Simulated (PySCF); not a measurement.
Zero-point energy (kcal/mol) of eight silicon and germanium compounds: PBE-D3(BJ) beside B3LYP-D3(BJ), computed with PySCF for isolated molecules in the bases named; differences from unrounded values. The eight are the first of their class met in an unordered collection, after screening for sound electronic states; none was chosen by its value. Each level has its own optimised geometry.

```
molecule                                                     basis  B3LYP-D3(BJ)  PBE-D3(BJ)  difference
--------------------------------------------------------  --------  ------------  ----------  ----------
C₃H₁₀Si₃, SMILES C(=C)C1[SiH2][SiH2][SiH2]1               def2-SVP         69.51       67.40       -2.11
C2H10N2Si2, SMILES N[SiH2]/C(C)=N/[SiH3]                  def2-SVP         72.95       70.84       -2.11
C4H9ClSi, SMILES Cl[C@H]1C[C@H]1C[SiH3]                   def2-SVP         72.19       70.18       -2.01
C3H8OSi2, SMILES O(C)[Si@@H]1C=C[SiH2]1                   def2-SVP         62.86       60.97       -1.89
C2H5FSi2, SMILES C#C[Si@@H](F)[SiH3]                      def2-SVP         35.08       33.91       -1.16
methyl(prop-2-ynyl)silane (C4H8Si), SMILES [SiH2](CC#C)C  def2-SVP         62.64       60.89       -1.74
H8N2OSi2, SMILES N[SiH2]O[SiH2]N                          def2-SVP         57.32       55.86       -1.46
C3H8FNSi, SMILES C=C(F)C[SiH2]N                           def2-SVP         66.22       64.42       -1.80
```

PBE-D3(BJ) lies below B3LYP-D3(BJ) in 8 and above it in 0 of the eight; the mean signed difference is -1.78 and the largest -2.11 kcal/mol.
